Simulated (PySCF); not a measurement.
# C₆ coefficients of unlike pairs at M06-L

Calculated with PySCF 2.14 from the dipole response of each species, C₆(A,B) = (3/π) ∫ α_A(iu) α_B(iu) du, in atomic units, from isotropic polarisabilities. For ions this is the dispersion term alone; charge-induced terms of lower order in 1/R come first.

| species | configuration | basis | relativity | α (bohr³) | C₆ (like pair) |
| --- | --- | --- | --- | --- | --- |
| Ne⁺ | [He] 2s2 2p5 (2P) | def2-TZVPPD (6s4p3d1f) | none | 1.277 | 2.175 |
| Cr⁺ | [Ar] 3d5 (6S) | x2c-TZVPPall with one added diffuse shell each of s, p, d, f type (7s6p5d3f1g) | spin-free X2C | 17.97 | 69.10 |
| Rn²⁺ | [Xe] 4f14 5d10 6s2 6p4 (3P) | aug-cc-pVQZ-PP with ECP60MDF (7s7p5d3f2g) | core potential | 16.06 | 138.5 |
| Mg⁺ | [Ne] 3s1 (2S) | aug-cc-pVQZ (7s6p4d3f2g) | none | 36.20 | 163.3 |

Question: Estimate C₆ for Rn²⁺ with Ne⁺.

Answer: The integral gives 16.02. The combination rule 2 C_A C_B / (C_A α_B/α_A + C_B α_A/α_B) gives 15.71 and the geometric mean 17.36.

No spin-orbit coupling is included, so Rn²⁺, close to jj coupling, stand for model states.

The other pairs:

```json
{"pair": "Mg⁺, Rn²⁺", "C₆": "118.8"}
{"pair": "Mg⁺, Ne⁺", "C₆": "10.94"}
{"pair": "Mg⁺, Cr⁺", "C₆": "99.36"}
{"pair": "Rn²⁺, Cr⁺", "C₆": "93.33"}
{"pair": "Cr⁺, Ne⁺", "C₆": "10.06"}
```
